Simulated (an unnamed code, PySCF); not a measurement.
# Tl(CH3)3 in two programs

Tl(CH3)3 (singlet), relaxed with PySCF 2.14.0, RKS PBE, Tl def2-SVP with ECP60, C def2-SVP, H def2-SVP; non-relativistic Hamiltonian with scalar-relativistic core potentials where named; density fitting; no spin-orbit coupling:

```xyz
13

Tl   -0.0036   -0.0015   -0.0006
C    -1.1089   -0.0087    1.9720
H    -2.2023    0.0003    1.8080
H    -0.8205   -0.9153    2.5394
H    -0.8078    0.8841    2.5545
C    -1.1239    0.0142   -1.9631
H    -2.2160    0.0167   -1.7906
H    -0.8302    0.9164   -2.5349
H    -0.8358   -0.8831   -2.5452
C     2.2594    0.0018    0.0139
H     2.6589   -0.2218   -0.9929
H     2.6029    1.0060    0.3333
H     2.6246   -0.7468    0.7434
```

There the HOMO–LUMO gap is 4.04 eV. 

The same geometry by the unnamed code (PBE, PAW, a periodic box with 9 Å of vacuum):

| spin-orbit coupling | gap (eV) | largest force component (eV/Å) |
| --- | --- | --- |
| without | 4.06 | 0.35 |

Question: What does the run with spin-orbit coupling give?

Answer: gap (eV): 3.91, largest force component (eV/Å): 0.36. It took 22 s on 2 threads of Intel(R) Xeon(R) 6975P-C (Granite Rapids), on a shared host, peak memory 2.6 GiB.

The spin-orbit runs use fully relativistic datasets of their own, so changes of a few hundredths of an eV needn't come from the coupling.

No frequency check is given that shows the relaxed geometry to be a minimum, and it was reached by following one of several unstable modes of a saddle point.
